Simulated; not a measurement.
Reactions of ClFS$_{2}$W, SMILES `[F][W](=[S])(=[S])[Cl]`.

Isolated molecules relaxed with PBE0-D4/def2-TZVP; ΔE leaves out vibrations. CCSD(T)/CBS is the MP2 limit (def2-TZVPP, def2-QZVPP) plus CCSD(T) − MP2 in def2-TZVPP, frozen cores. This one scheme is used for every species. Elements past krypton have def2 core potentials. For Br, Hf, W outer-core shells are correlated without core-valence functions, which leaves a few kJ/mol of doubt a bond. Scalar relativity is left out up to krypton. Each species was taken in one conformer, which may not be the lowest.

```tsv
reaction	CCSD/CBS(def2) (kcal/mol)	MP2/CBS(def2) (kcal/mol)
`[F][W](=[S])(=[S])[Cl]` + `C[O][W](=[O])(=[O])[F]` → `C[O][W]([F])(=[S])=[S]` + `[O]=[W](=[O])([F])[Cl]`	0.0	0.5
`[F][W](=[S])(=[S])[Cl]` + `F[SiH2]C[SiH2]Cl` → `[S]=[W](=[S])([Cl])[Cl]` + `F[SiH2]C[SiH2]F`	-12.2	-17.5
`[F][W](=[S])(=[S])[Cl]` + `NC1[SiH2]S1` → `[NH2][W](=[S])(=[S])[Cl]` + `FC1[SiH2]S1`	12.6	13.5
`[F][W](=[S])(=[S])[Cl]` + `CO[SiH](F)OC` → `[F][W]([F])(=[S])=[S]` + `CO[SiH](Cl)OC`	15.8	19.9
`[F][W](=[S])(=[S])[Cl]` + `[CH3][AlH][S]C` → `[CH3][W](=[S])(=[S])[Cl]` + `C[S][AlH][F]`	-19.1	-20.1
`[F][W](=[S])(=[S])[Cl]` + `[CH3][Hf]([OH])([OH])[Br]` → `[OH][W](=[S])(=[S])[Cl]` + `[CH3][Hf]([OH])([F])[Br]`	-7.7	-7.7
```

Problem. Give the CCSD(T)/CBS values in the same order. (An estimate is asked.)

Solution. Computed: -0.3, -12.5, 13.1, 16.0, -18.2, -7.7 kcal/mol.

Largest T1 diagnostic: 0.022, for `[O]=[W](=[O])([F])[Cl]`.

Wall times of runs on species here (5 to 13 atoms): PBE0-D4/def2-TZVPP single point (19 runs), 2.1 to 14 s each on 2 to 8 threads, plus one NVIDIA H100 GPU for 3 of the runs; CCSD(T)/def2-TZVPP single point (19 runs), 1.7 s to 7.4 min each on 2 to 8 threads, plus one NVIDIA H100 GPU for 5 of the runs. They ran on various AMD EPYC, Arm Neoverse and Intel Xeon processors (where recorded). Some hosts and some GPUs were shared, and the program was a development build.
